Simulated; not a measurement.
The numbers below are computed, except where a source is named.
All-electron atom: Zr2+ in [Kr] 4d2 (the NIST ground configuration).

Level of theory: Dirac Kohn-Sham, BLYP, spin-unpolarised, spherical densities, point nucleus; open shells are shared between the two j in proportion to 2j + 1 (a radial shooting solver on a logarithmic mesh with Libxc functionals).

Energy parts (eV):
part                       energy
total                  -97926.399
kinetic                101205.369
electron-nucleus      -235761.765
Hartree                 39739.316
exchange-correlation    -3109.318

Orbitals (lengths in bohr, moments of r in powers of bohr; r(max) is where P^2 peaks):
| orbital | occ. | eigenvalue (eV) | r(max) |
|---|---|---|---|
| 1s1/2 | 2 | -17835.55 | 0.02414 |
| 2s1/2 | 2 | -2483.316 | 0.1371 |
| 2p1/2 | 2 | -2274.763 | 0.1069 |
| 2p3/2 | 4 | -2188.846 | 0.1106 |
| 3s1/2 | 2 | -418.8194 | 0.4083 |
| 3p1/2 | 2 | -341.2037 | 0.3962 |
| 3p3/2 | 4 | -327.5243 | 0.4053 |
| 3d3/2 | 4 | -190.5969 | 0.3456 |
| 3d5/2 | 6 | -188.0979 | 0.3483 |
| 4s1/2 | 2 | -68.8561 | 1.077 |
| 4p1/2 | 2 | -47.9900 | 1.161 |
| 4p3/2 | 4 | -46.1931 | 1.186 |
| 4d3/2 | 0.8 | -17.3401 | 1.562 |
| 4d5/2 | 1.2 | -17.1865 | 1.574 |

The highest occupied level is 4d5/2 at -17.187 eV. Summed over all electrons, <r^2> = 30.59 bohr^2, which gives a Langevin (diamagnetic) susceptibility term of -24.2 x 10^-6 cm^3/mol. The density falls to 0.001 e/bohr^3 at r = 3.67 bohr. For comparison, the ionisation energy in NIST's Atomic Spectra Database is 23.170 eV (semi-empirical). In exact Kohn-Sham theory the highest level is minus the ionisation energy, but local and semilocal functionals leave it too shallow, through self-interaction and a potential that decays too fast; potentials with the right tail come closer.

Beside tabulated values, note that spin-unpolarised runs miss the spin-polarisation part of the exchange energy of open shells.

The calculation behind this took 0.16 s of wall time on one thread (processor not recorded).
